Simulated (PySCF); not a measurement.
Isomers of C4H6ClF3Si, mass 173.988 u with the commonest isotopes. Theory: CAM-B3LYP/def2-SVPD in PySCF (dipole) on a GFN2-xTB geometry, gas phase. One conformer each, none proved a minimum here; rigid rotors.

Task: Order these by rotational constant A, largest first.
A. `[F:1][C:2]([F:3])([F:4])[Si@H:5]1[CH2:6][C@H:7]([Cl:8])[CH2:9]1` with C2–Si5–C6–C7 126°, Si5–C6–C7–Cl8 97°, C6–C7–C9–Si5 19°, C2–Si5–C9–C7 -126°
B. `[F:1][C:2]([F:3])([F:4])[CH2:5][C@:6]1([Cl:7])[CH2:8][SiH2:9]1` with C2–C5–C6–Cl7 -73°
C. `[F:1][C:2]([F:3])([F:4])[Si@H:5]1[CH2:6][C@@H:7]([Cl:8])[CH2:9]1` with C2–Si5–C6–C7 128°, Si5–C6–C7–Cl8 -141°, C6–C7–C9–Si5 19°, C2–Si5–C9–C7 -128°

Result: A (3001 MHz), C (2555 MHz), B (1693 MHz).

Task: Order these by dipole moment, largest first.
A. `[F:1][C:2]([F:3])([F:4])[Si@H:5]1[CH2:6][C@@H:7]([Cl:8])[CH2:9]1` with C2–Si5–C6–C7 128°, Si5–C6–C7–Cl8 -141°, C6–C7–C9–Si5 19°, C2–Si5–C9–C7 -128°
B. `[F:1][C:2]([F:3])([F:4])[CH2:5][C@:6]1([Cl:7])[CH2:8][SiH2:9]1` with C2–C5–C6–Cl7 -73°
C. `[F:1][C:2]([F:3])([F:4])[Si@H:5]1[CH2:6][C@H:7]([Cl:8])[CH2:9]1` with C2–Si5–C6–C7 126°, Si5–C6–C7–Cl8 97°, C6–C7–C9–Si5 19°, C2–Si5–C9–C7 -126°

Result: B (3.48 D), A (2.71 D), C (1.24 D).

Task: Order these by out-of-plane moment Σ m c² = (Ia + Ib − Ic)/2, largest first.
A. `[F:1][C:2]([F:3])([F:4])[CH2:5][C@:6]1([Cl:7])[CH2:8][SiH2:9]1` with C2–C5–C6–Cl7 -73°
B. `[F:1][C:2]([F:3])([F:4])[Si@H:5]1[CH2:6][C@@H:7]([Cl:8])[CH2:9]1` with C2–Si5–C6–C7 128°, Si5–C6–C7–Cl8 -141°, C6–C7–C9–Si5 19°, C2–Si5–C9–C7 -128°
C. `[F:1][C:2]([F:3])([F:4])[Si@H:5]1[CH2:6][C@H:7]([Cl:8])[CH2:9]1` with C2–Si5–C6–C7 126°, Si5–C6–C7–Cl8 97°, C6–C7–C9–Si5 19°, C2–Si5–C9–C7 -126°

Result: B (90.39 u·Å²), A (83.80 u·Å²), C (78.22 u·Å²).

```csv
SMILES,point group,Ia (u·Å²),Ib (u·Å²),Ic (u·Å²),κ,μa (D),μb (D),μc (D)
FC(F)(F)C[C@]1(Cl)C[SiH2]1,C1,298.56,580.54,711.50,-0.67,2.27,2.18,1.50
FC(F)(F)[Si@H]1C[C@@H](Cl)C1,Cs,197.83,930.28,947.35,-0.99,0.69,2.62,0.00
FC(F)(F)[Si@H]1C[C@H](Cl)C1,–,168.39,943.65,955.61,-0.99,1.05,0.00,0.66
```

Cost: 3 timed runs behind this (TDDFT CAM-B3LYP/def2-SVPD; inputs of 15 atoms) needed 2.2 to 2.4 min of wall time each, on one thread of Arm Neoverse N1. The hosts were shared, so the times are rough.
